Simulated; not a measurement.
Bond length: PBE against PBE0 for 12 species with Cl–Si bonds (Å; each level at its own relaxed geometries; where no basis is named, def2-TZVP; DFT functionals carry a dispersion term only where D3 is named).

```tsv
species	quantity	PBE
C2H8Cl2Si2 (SMILES C[Si@H](Cl)C[SiH2]Cl), singlet	mean Cl–Si bond	2.084
C2H9ClSi2 (SMILES C[SiH2][Si@@H](C)Cl), singlet	mean Cl–Si bond	2.096
C2H6Cl2Si (SMILES ClCC[SiH2]Cl), singlet	mean Cl–Si bond	2.075
Cl2H4OSi2 (SMILES Cl[SiH2]O[SiH2]Cl), singlet	mean Cl–Si bond	2.065
ClH5O2Si2 (SMILES O[Si](O)([SiH3])Cl), singlet	mean Cl–Si bond	2.093
Cl2H4O2Si2 (SMILES O[SiH](O)[SiH](Cl)Cl), singlet	mean Cl–Si bond	2.077
CH6Cl2Si2 (SMILES [SiH3][C@H](Cl)[SiH2]Cl), singlet	mean Cl–Si bond	2.076
Cl2H2O2Si2 (SMILES Cl[Si]1(Cl)O[SiH2]O1), singlet	mean Cl–Si bond	2.034
CH2Cl2Si, C=[Si](Cl)Cl (C2v), singlet	mean Cl–Si bond	2.036
CH7ClSi2 (SMILES C[Si@H]([SiH3])Cl), singlet	mean Cl–Si bond	2.089
Cl2H6Si3 (SMILES [SiH3][Si@H](Cl)[SiH2]Cl), singlet	mean Cl–Si bond	2.086
CH4Cl2Si (SMILES C[SiH](Cl)Cl), singlet	mean Cl–Si bond	2.066
```

Question: In which direction, and by how much, should these PBE values differ from PBE0?

Answer: Over these rows PBE lies above PBE0 in 12 and below it in 0. Mean signed difference +0.016 Å (median +0.016), mean absolute 0.016 Å. Range: +0.015 (C2H6Cl2Si (SMILES ClCC[SiH2]Cl), singlet) to +0.019 (ClH5O2Si2 (SMILES O[Si](O)([SiH3])Cl), singlet); nearest: C2H6Cl2Si (SMILES ClCC[SiH2]Cl), singlet.

```json
[
 {"species": "C2H6Cl2Si (SMILES ClCC[SiH2]Cl), singlet", "quantity": "mean Cl–Si bond", "PBE": "2.075", "PBE0": "2.060", "PBE − PBE0": "+0.015"},
 {"species": "C2H8Cl2Si2 (SMILES C[Si@H](Cl)C[SiH2]Cl), singlet", "quantity": "mean Cl–Si bond", "PBE": "2.084", "PBE0": "2.068", "PBE − PBE0": "+0.016"},
 {"species": "C2H9ClSi2 (SMILES C[SiH2][Si@@H](C)Cl), singlet", "quantity": "mean Cl–Si bond", "PBE": "2.096", "PBE0": "2.080", "PBE − PBE0": "+0.016"},
 {"species": "Cl2H4OSi2 (SMILES Cl[SiH2]O[SiH2]Cl), singlet", "quantity": "mean Cl–Si bond", "PBE": "2.065", "PBE0": "2.050", "PBE − PBE0": "+0.016"},
 {"species": "CH6Cl2Si2 (SMILES [SiH3][C@H](Cl)[SiH2]Cl), singlet", "quantity": "mean Cl–Si bond", "PBE": "2.076", "PBE0": "2.060", "PBE − PBE0": "+0.016"},
 {"species": "CH7ClSi2 (SMILES C[Si@H]([SiH3])Cl), singlet", "quantity": "mean Cl–Si bond", "PBE": "2.089", "PBE0": "2.073", "PBE − PBE0": "+0.016"},
 {"species": "Cl2H6Si3 (SMILES [SiH3][Si@H](Cl)[SiH2]Cl), singlet", "quantity": "mean Cl–Si bond", "PBE": "2.086", "PBE0": "2.070", "PBE − PBE0": "+0.016"},
 {"species": "CH4Cl2Si (SMILES C[SiH](Cl)Cl), singlet", "quantity": "mean Cl–Si bond", "PBE": "2.066", "PBE0": "2.050", "PBE − PBE0": "+0.016"},
 {"species": "Cl2H4O2Si2 (SMILES O[SiH](O)[SiH](Cl)Cl), singlet", "quantity": "mean Cl–Si bond", "PBE": "2.077", "PBE0": "2.060", "PBE − PBE0": "+0.017"},
 {"species": "Cl2H2O2Si2 (SMILES Cl[Si]1(Cl)O[SiH2]O1), singlet", "quantity": "mean Cl–Si bond", "PBE": "2.034", "PBE0": "2.017", "PBE − PBE0": "+0.017"},
 {"species": "CH2Cl2Si, C=[Si](Cl)Cl (C2v), singlet", "quantity": "mean Cl–Si bond", "PBE": "2.036", "PBE0": "2.019", "PBE − PBE0": "+0.017"},
 {"species": "ClH5O2Si2 (SMILES O[Si](O)([SiH3])Cl), singlet", "quantity": "mean Cl–Si bond", "PBE": "2.093", "PBE0": "2.074", "PBE − PBE0": "+0.019"}
]
```

PBE0 is itself an approximate functional, so these are differences between two approximations. How the rows were picked: each rests on the lowest structure that PBE0 found for a species, here main-group singlets alone whose bonds of this kind lie within 0.06 Å of each other, and only if it has the bonds drawn (isomer and cluster sets apart). 48 such values of this class stand on points that pass the checks (modes over 15 cm⁻¹, clear bonding, no singlet with degenerate open orbitals and, where defined, T1 under 0.022 for singlets or 0.03 for open shells and <S²> within 0.1 of the pure value); species with a large T1 in CCSD(T) are not taken. For 46 of them PBE reaches like points (same bonds, angles within 12°, torsions within 30°, angle sums at three-coordinate atoms within 8°) that pass too; the other 2 are left out, so the spread may be understated. These 12, one a species, are a random draw from those not tabulated elsewhere. Differences are taken before rounding.
